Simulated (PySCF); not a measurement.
## Substituent effects on chemical shifts

Parent skeleton `[SiH3:1][CH2:2][CH2:3][SiH3:4]`; one hydrogen on atom 2 is replaced by X. Hydrogens on one atom are averaged.

[PySCF: geometry from PBE0-D3(BJ)/def2-SVP; GIAO PBE0/pcSseg-1 shieldings; averaged over atoms made equivalent by symmetry, fast rotation or ring inversion; one computed conformer; isolated molecule; relativity neglected]

Shifts are taken against calculated references (same method and geometry level): 29Si (351.99 ppm) and 13C (184.41 ppm) and 1H (31.27 ppm) vs TMS.

Parent (X = H): Si1 -59.8, C2 5.4, C3 5.4, Si4 -59.8, H(Si1) 3.90, H(C2) 0.62, H(C3) 0.62, H(Si4) 3.90 ppm. Effects are Δδ = δ(X) − δ(H), positive for deshielding.

(1) Give Δδ (ppm) for X = OCH3, C(S)CH3, CF=CF2, CHF2, CH2SiH3.

(2) Which position responds most, and to which substituents?

Answers

(1) 
```
      X                           SMILES    Si1     C2     C3    Si4  H(Si1)  H(C2)  H(C3)  H(Si4)
   OCH3          CO[C@@H]([SiH3])C[SiH3]  -12.9  +64.0  +11.2   -5.1   -0.05  +2.09  +0.49   -0.04
C(S)CH3      CC(=S)[C@@H]([SiH3])C[SiH3]  +14.8  +46.3   +8.7   -7.2   +0.02  +2.61  +0.86   +0.07
 CF=CF2  FC(F)=C(F)[C@@H]([SiH3])C[SiH3]   +2.3  +14.3   +5.0   -6.2   +0.18  +1.25  +0.55   +0.07
   CHF2       FC(F)[C@@H]([SiH3])C[SiH3]   -7.4  +22.3   +2.6   -6.2   +0.04  +0.49  +0.26   +0.08
CH2SiH3          [SiH3]CC([SiH3])C[SiH3]   +6.1  +10.3   +5.8  -12.8   +0.00  +0.75  +0.37   -0.01
```

(2) C2: from +10.3 ppm with CH2SiH3 to +64.0 ppm with OCH3.

Cost: 6 timed runs behind this (PBE0/pcSseg-1 NMR shielding; inputs of 14 to 20 atoms) took 8.6 to 66 s of wall time each (median 26 s), on one thread of various Arm Neoverse processors (where recorded). Some hosts were shared with other jobs.
